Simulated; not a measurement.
trans-PdH2(CNMe)2 (C₄H₈N₂Pd), relaxed as a singlet with RKS PBE-D4/def2-SVP, starting from the GFN2-xTB geometry. Force threshold 0.02 eV/Å.

In the def2 sets Pd takes a core potential; there is no spin–orbit coupling. The relaxation made no stability test and no search for a lower SCF solution.

Start:

```xyz
15

Pd    0.001   -0.001    0.000
H    -1.055    1.214   -0.089
C    -1.003   -0.771    1.393
N    -1.624   -1.248    2.255
C    -2.368   -1.821    3.283
H    -3.433   -1.677    3.087
H    -2.106   -1.341    4.228
H    -2.148   -2.889    3.345
H     1.058   -1.215    0.090
C     1.005    0.770   -1.393
N     1.625    1.247   -2.255
C     2.368    1.822   -3.283
H     2.042    1.404   -4.238
H     3.427    1.603   -3.136
H     2.212    2.902   -3.288
```

(1) Estimate the energy that the relaxation releases and the steps that it takes.

(2) Does the start keep its bonding?

(3) Predict the relaxed structure.

Answers

(1) 3.5 kcal/mol, in 4 steps; 7.5 s on 4 threads of Intel Xeon Platinum 8259CL on a shared host. No frequencies were taken in this run, so the end may be a saddle point.

(2) By distances, no bond broke or formed. The bond that changes most is Pd1–C3, from 1.88 to 1.93 Å (atoms count from 1).

(3) 
Cartesian coordinates in Å:
```
Pd 0.001 0.000 0.000
H -1.077 1.239 -0.091
C -1.027 -0.789 1.427
N -1.658 -1.274 2.302
C -2.410 -1.853 3.340
H -3.496 -1.716 3.158
H -2.155 -1.376 4.309
H -2.197 -2.940 3.418
H 1.078 -1.240 0.092
C 1.028 0.789 -1.426
N 1.659 1.273 -2.301
C 2.409 1.853 -3.340
H 2.091 1.440 -4.319
H 3.490 1.641 -3.207
H 2.263 2.953 -3.361
```
Bond lengths: 4 × C–N 1.18 to 1.41 Å; 2 × C–Pd 1.93 Å; 6 × C–H 1.11 Å; 2 × H–Pd 1.64 Å.
